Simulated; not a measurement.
`CN[SiH](C)S` + `N[SiH3]` → `C[SiH](S)N[SiH3]` + CH₃NH₂  (ligand exchange at the Si–N bond)

Computed with an electronic-structure code on PBE0-D4/def2-TZVP structures; ΔE is electronic, products minus reactants. CCSD(T)/CBS adds triple-zeta CCSD(T) − MP2 to the extrapolated MP2 energy (def2 sets, frozen cores). This one scheme is used for every species. DFT in def2-TZVPP. One conformer a species, not always the lowest.

| level | ΔE (kJ/mol) |
| --- | --- |
| ωB97X-V | -13.0 |
| MP2/CBS(def2) | -13.8 |

Q: What does CCSD(T)/CBS give? (Best estimate.)

A: Computed: -14.5 kJ/mol. The listed levels differ from it by 1.5, 0.7 kJ/mol.

Largest T1 diagnostic among the species: 0.011.

The D4 term adds −4.0 kJ/mol with B3LYP and −2.3 kJ/mol with PBE0; it sums over pairs of atoms, weighted by their polarisabilities, and B3LYP, whose exchange is more repulsive, gets the larger term.

B3LYP here is the variant with VWN-RPA as its local correlation; programs differ in this.

CCSD(T)/CBS has its own doubt, a few kJ/mol and more with outer-core shells, so smaller differences from it don't rank the levels.

Wall-clock times of runs on species here: PBE0-D4/def2-TZVP vibrational analysis (3 runs), 15 s to 4.4 min each. They ran on 2 to 4 threads of Arm Neoverse V1 or Arm Neoverse V2 (where recorded). Some shared hosts; development build.
